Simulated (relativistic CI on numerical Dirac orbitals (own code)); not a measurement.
## Energy levels of Cm XLI

Method of calculation: Dirac-Coulomb-Breit CI, KLI orbitals optimised for each configuration, a model potential for QED, unscaled Slater integrals (own radial code, finite nucleus).

Configuration list (outside the closed core [Ar] 3d10): 4s²4p⁶4d¹⁰4f¹⁰, 4s²4p⁶4d⁹4f¹¹, 4s²4p⁶4d¹⁰4f⁹5s, 4s²4p⁶4d⁸4f¹², 4s²4p⁶4d¹⁰4f⁸5s², 4s²4p⁵4d¹⁰4f¹¹, 4s4p⁶4d¹⁰4f¹¹, 4s²4p⁴4d¹⁰4f¹², 4s²4p⁵4d⁹4f¹², 4p⁶4d¹⁰4f¹², 4s4p⁶4d⁹4f¹². Levels of other configurations are missing.

```
No.    Configuration  Term   J  E (cm⁻¹)   %  Landé g  Lifetime (s)
 41   4s²4p⁶4d¹⁰4f¹⁰    ³I   7    297968  43    1.051      1.53e-05
 42   4s²4p⁶4d¹⁰4f¹⁰    ³G   3    304211  35    1.016      1.33e-05
 43   4s²4p⁶4d¹⁰4f¹⁰    ³P   1    309143  46    1.039      1.98e-05
 44   4s²4p⁶4d¹⁰4f¹⁰    ⁵S   2    312219  30    1.233      1.33e-05
 45   4s²4p⁶4d¹⁰4f¹⁰    ⁵G   4    313382  45    1.181      1.12e-05
 46   4s²4p⁶4d¹⁰4f¹⁰    ³P   0    316671  83               3.91e-05
 47   4s²4p⁶4d¹⁰4f¹⁰    ³M   9    319535  81    1.024      2.43e-05
 48   4s²4p⁶4d¹⁰4f¹⁰    ³G   4    319850  31    1.151      2.24e-05
 49   4s²4p⁶4d¹⁰4f¹⁰    ³K   6    323326  51    0.984      2.55e-05
 50   4s²4p⁶4d¹⁰4f¹⁰    ³F   2    335404  34    0.872      1.80e-05
 51   4s²4p⁶4d¹⁰4f¹⁰    ⁵D   3    337429  42    1.226      2.27e-05
 52   4s²4p⁶4d¹⁰4f¹⁰    ³G   4    338592  46    1.074      5.60e-05
 53   4s²4p⁶4d¹⁰4f¹⁰    ¹L   8    338892  41    1.040      3.45e-05
 54   4s²4p⁶4d¹⁰4f¹⁰    ³I   5    341062  42    0.987      2.21e-05
 55   4s²4p⁶4d¹⁰4f¹⁰    ³K   7    341983  44    0.980      3.04e-05
 56   4s²4p⁶4d¹⁰4f¹⁰    ³I   6    342937  54    1.050      6.26e-05
 57   4s²4p⁶4d¹⁰4f¹⁰    ³F   3    349813  40    1.006      3.35e-05
 58   4s²4p⁶4d¹⁰4f¹⁰    ¹I   6    358281  44    1.031      3.01e-05
 59   4s²4p⁶4d¹⁰4f¹⁰    ³D   2    361664  38    1.132      3.66e-05
 60   4s²4p⁶4d¹⁰4f¹⁰    ³H   5    363495  40    1.067      1.96e-05
 61   4s²4p⁶4d¹⁰4f¹⁰    ³F   4    365460  38    1.037      1.90e-05
 62   4s²4p⁶4d¹⁰4f¹⁰    ³P   2    372793  33    1.271      1.31e-05
 63   4s²4p⁶4d¹⁰4f¹⁰    ¹N  10    373260  86    1.008      4.56e-05
 64   4s²4p⁶4d¹⁰4f¹⁰    ³D   1    377314  54    0.950      4.23e-05
 65   4s²4p⁶4d¹⁰4f¹⁰    ³F   3    378972  54    0.984      2.32e-05
 66   4s²4p⁶4d¹⁰4f¹⁰    ³H   5    382085  48    1.036      3.84e-05
 67   4s²4p⁶4d¹⁰4f¹⁰    ¹L   8    388469  46    1.013      3.88e-05
 68   4s²4p⁶4d¹⁰4f¹⁰    ³K   6    388475  52    1.002      1.52e-05
 69   4s²4p⁶4d¹⁰4f¹⁰    ³P   0    388755  75               2.37e-05
 70   4s²4p⁶4d¹⁰4f¹⁰    ³H   4    392480  43    0.927      2.50e-05
 71   4s²4p⁶4d¹⁰4f¹⁰    ³G   5    407597  48    1.096      1.24e-05
 72   4s²4p⁶4d¹⁰4f¹⁰    ³I   7    412037  67    1.092      2.73e-05
 73   4s²4p⁶4d¹⁰4f¹⁰    ³H   5    417067  32    1.036      8.98e-06
 74   4s²4p⁶4d¹⁰4f¹⁰    ¹S   0    418839  49               1.21e-05
 75   4s²4p⁶4d¹⁰4f¹⁰    ¹F   3    420553  59    1.002      2.26e-05
 76   4s²4p⁶4d¹⁰4f¹⁰    ³D   1    424331  45    0.520      1.02e-05
 77   4s²4p⁶4d¹⁰4f¹⁰    ³F   4    425325  26    1.005      8.11e-06
 78   4s²4p⁶4d¹⁰4f¹⁰    ¹D   2    426338  45    0.884      1.81e-05
 79   4s²4p⁶4d¹⁰4f¹⁰    ³I   5    430018  65    0.918      2.03e-05
 80   4s²4p⁶4d¹⁰4f¹⁰    ¹I   6    435358  55    1.018      2.53e-05
 81   4s²4p⁶4d¹⁰4f¹⁰    ³G   3    445451  57    0.947      1.44e-05
 82   4s²4p⁶4d¹⁰4f¹⁰    ³G   3    448110  39    0.962      1.22e-05
 83   4s²4p⁶4d¹⁰4f¹⁰    ¹D   2    452396  21    1.015      9.66e-06
 84   4s²4p⁶4d¹⁰4f¹⁰    ³F   4    453380  37    1.040      1.67e-05
 85   4s²4p⁶4d¹⁰4f¹⁰    ³F   3    457906  43    1.125      6.72e-06
 86   4s²4p⁶4d¹⁰4f¹⁰    ³K   7    459171  33    0.982      1.25e-05
 87   4s²4p⁶4d¹⁰4f¹⁰    ¹L   8    459617  43    0.979      1.24e-05
 88   4s²4p⁶4d¹⁰4f¹⁰    ¹I   6    470729  56    1.000      1.34e-05
 89   4s²4p⁶4d¹⁰4f¹⁰    ³F   2    483070  31    1.086      1.03e-05
 90   4s²4p⁶4d¹⁰4f¹⁰    ³P   1    488041  56    1.053      1.61e-05
 91   4s²4p⁶4d¹⁰4f¹⁰    ³H   4    489509  46    0.961      1.23e-05
 92   4s²4p⁶4d¹⁰4f¹⁰    ³H   5    496218  35    1.026      1.13e-05
 93   4s²4p⁶4d¹⁰4f¹⁰    ³F   2    504357  59    0.939      1.29e-05
 94   4s²4p⁶4d¹⁰4f¹⁰    ³H   6    516006  83    1.134      1.78e-05
 95   4s²4p⁶4d¹⁰4f¹⁰    ³H   4    520089  40    0.978      1.33e-05
 96   4s²4p⁶4d¹⁰4f¹⁰    ³P   1    541266  71    1.494      5.48e-06
 97   4s²4p⁶4d¹⁰4f¹⁰    ¹G   4    555550  54    1.052      1.44e-05
 98   4s²4p⁶4d¹⁰4f¹⁰    ¹I   6    580954  57    1.002      8.39e-06
 99   4s²4p⁶4d¹⁰4f¹⁰    ³H   4    581850  46    0.927      6.59e-06
100   4s²4p⁶4d¹⁰4f¹⁰    ³F   2    591151  40    0.920      6.86e-06
101   4s²4p⁶4d¹⁰4f¹⁰    ¹G   4    591324  57    1.022      9.25e-06
102   4s²4p⁶4d¹⁰4f¹⁰    ³F   3    601602  45    1.102      1.05e-05
103   4s²4p⁶4d¹⁰4f¹⁰    ³H   5    618337  46    1.015      1.04e-05
104   4s²4p⁶4d¹⁰4f¹⁰    ³P   2    628419  49    1.238      8.33e-06
105   4s²4p⁶4d¹⁰4f¹⁰    ¹D   2    670105  91    0.991      1.35e-05
106   4s²4p⁶4d¹⁰4f¹⁰    ¹S   0    674631  49               7.81e-06
107   4s²4p⁶4d¹⁰4f¹⁰    ¹S   0    771598  77               5.22e-06
108  4s²4p⁶4d¹⁰4f⁹5s   ⁷H°   8   2328323  43    1.268      1.41e-06
109  4s²4p⁶4d¹⁰4f⁹5s   ⁵H°   7   2351141  27    1.151      5.01e-07
110  4s²4p⁶4d¹⁰4f⁹5s   ⁵F°   5   2367049  41    1.307      3.41e-07
```

Energies count from the lowest computed level; ° marks odd parity; lifetimes are radiative, by E1, M1, E2, M2 decay to levels of this space only.

The mean weight of the leading LS term, summed over parents, in these 70 levels is 49 %, and that of the leading jj configuration (from the same eigenvectors) 79 %, so jj coupling describes them better and the LS labels are nominal.

At this charge energies of transitions that change n are usually good to better than 1 %, and those within a shell (Δn = 0) to a few per cent. Terms inside the open d or f shell come out 10 to 20 % too wide with unscaled integrals.

LS names give the leading component of a level, which can be under half, so a name can repeat, a term be missing and a line seem to break the LS rules.

Run time: the calculation behind this took 1.2 s on one thread (processor not recorded).
